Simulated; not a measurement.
C2H5GeN (`[GeH3][N]1C=C1`) at its PBE0-D4/def2-TZVP geometry, where that method's forces vanish. Charge 0, multiplicity 1.

```xyz
9

Ge    1.3319    0.2086    0.2494
N    -0.1305   -0.3177   -0.8114
C    -1.3410   -0.8251   -0.0775
C    -1.4424    0.3585   -0.5245
H     2.2651   -1.0059    0.3936
H     0.8661    0.6936    1.6443
H     2.0615    1.3428   -0.4908
H    -1.6757   -1.7377    0.3787
H    -1.9349    1.2828   -0.7618
```

(1) What forces (eV/Å) does ωB97M-V/def2-TZVPP give on these atoms? (Best estimate.)

Answers

(1) The program gave:
```
Ge1  0.043  0.001 -0.006
N2   0.393  0.006 -0.073
C3  -0.181 -0.034  0.110
C4  -0.192  0.070  0.071
H5  -0.076  0.091 -0.009
H6   0.012 -0.042 -0.115
H7  -0.061 -0.085  0.057
H8   0.023  0.085 -0.051
H9   0.039 -0.093  0.016
```

Wall times of runs on this molecule (9 atoms): PBE0-D4/def2-TZVPP single point, 3.1 s; PBE0-D4/def2-TZVP vibrational analysis, 2.4 min. They ran on 2 threads of Arm Neoverse V2. The hosts were shared with other jobs. The program was a development build.
